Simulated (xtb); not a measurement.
1-fluoro-1-methoxyethene (C3H5FO), SMILES C(F)(=C)OC. All values are semi-empirical tight-binding results from xtb (GFN2-xTB unless named), good for trends rather than for accurate numbers. Geometry: GFN2-xTB. Other conformers were not sampled.

Task: Estimate the properties. (An estimate is asked for; the answer gives what the named calculation found.)

Result: 
```yaml
point_group_as_xtb_finds_it: Cs
orbital_gap: 5.19 eV
dipole_moment: 1.18 D
zero_point_energy: 46.6 kcal/mol
G − E(el) at 298.15 K (modified RRHO): 28.4 kcal/mol
static polarisability (D4 model): 44.7 bohr³
solvation energy, GFN2-xTB/ALPB(water): -1.9 kcal/mol
solvation energy, GFN2-xTB/ALPB(ch2cl2): -3.8 kcal/mol
```

Computed IR lines (harmonic; lines under 4 % of the strongest left out, lines within 3 cm⁻¹ merged):
ν (cm⁻¹): 559 (w), 803 (w), 854 (w), 907 (w), 1081 (m), 1148 (w), 1231 (vs), 1354 (w), 1737 (vs), 2957 (w), 2970 (w) (against the strongest line: vs over 80 %, s over 45 %, m over 15 %, w over 4 %, vw less)
